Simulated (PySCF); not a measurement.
Dipole moment of molecules with a metal or metalloid centre, at PBE and at PBE0.

Values in D, from PySCF. Where two bases are given, the first is that of PBE. PBE0 is a level with its own limits.

```csv
system,basis,PBE,PBE0,PBE − PBE0
Ga(Me)3(OMe2) singlet,def2-SVP,3.78,3.92,-0.14
B(OH)(OMe)(nPr) singlet,def2-SVP,2.82,2.89,-0.06
F[Si](F)(F)O[SiH2]O[Si](F)(F)F singlet,def2-TZVP,2.54,2.71,-0.17
Se(Br)(GeH3) singlet,def2-TZVP,1.69,1.84,-0.15
Al(Et)(Vi)(NH2) singlet,def2-TZVP,0.88,0.80,0.08
Cl[Si](Cl)(Cl)c1cc[c]([Ge]([Cl])([Cl])[Cl])cc1 singlet,def2-SVP,1.17,1.14,0.03
Si(OH)(OMe)(SH)2 singlet,def2-TZVP,1.32,1.40,-0.08
Be(Br)(OSiH3) singlet,def2-TZVP,0.98,1.05,-0.06
Ga(Vi)(OMe)(NH2) singlet,def2-TZVP,1.67,1.66,0.00
Sn(H)(Et)2(NH2) singlet,def2-SVP,1.59,1.67,-0.08
Ge(H)(Me)(Et)2 singlet,def2-SVP,0.57,0.55,0.02
B(Cl)2(I) singlet,def2-TZVP,0.11,0.10,0.01
Al(OH)(SiH3)2 singlet,def2-TZVP,1.21,1.24,-0.02
N[SiH2][SiH2][Ge]([Cl])([Cl])[Cl] singlet,def2-TZVP,3.08,3.19,-0.11
C[SiH](C)C#C[Si](Cl)(Cl)Cl singlet,def2-TZVP,2.49,2.53,-0.04
CB(C)/C=[CH]/[Al]([CH3])[CH3] singlet,def2-SVP,0.14,0.15,-0.02
Sn(F)3(Cl) singlet,def2-TZVP,1.40,1.51,-0.11
C[SiH2]c1ccc([SiH](Cl)Cl)cc1 singlet,def2-SVP,1.89,2.02,-0.13
Sn(CF3)(H)3 singlet,def2-TZVP,1.90,2.18,-0.28
Si(H)2(Et)(OMe) singlet,def2-TZVP,0.33,0.40,-0.07
F[SiH2]C#C[Si](F)(F)F singlet,def2-TZVP,2.12,2.28,-0.16
F[SiH2][O][Ge]([Cl])([Cl])[Cl] singlet,def2-TZVP,1.20,1.30,-0.10
In(H)2(Me)(OH2) singlet,def2-TZVP,3.20,3.22,-0.01
Zn(SeH)(SiMe3) singlet,def2-TZVP,3.25,3.47,-0.22
```

Q: What do these rows say about the size and sign of the difference from PBE0?

A: The mean difference from PBE0 is -0.08 D (median -0.07) and the mean absolute one 0.09 D (median 0.08); PBE lies above in 5 and below in 19 of 24 cases. It is closest for Ga(Vi)(OMe)(NH2) singlet (0.00), B(Cl)2(I) singlet (0.01), In(H)2(Me)(OH2) singlet (-0.01) and furthest off for Sn(CF3)(H)3 singlet (-0.28), Zn(SeH)(SiMe3) singlet (-0.22), F[Si](F)(F)O[SiH2]O[Si](F)(F)F singlet (-0.17).
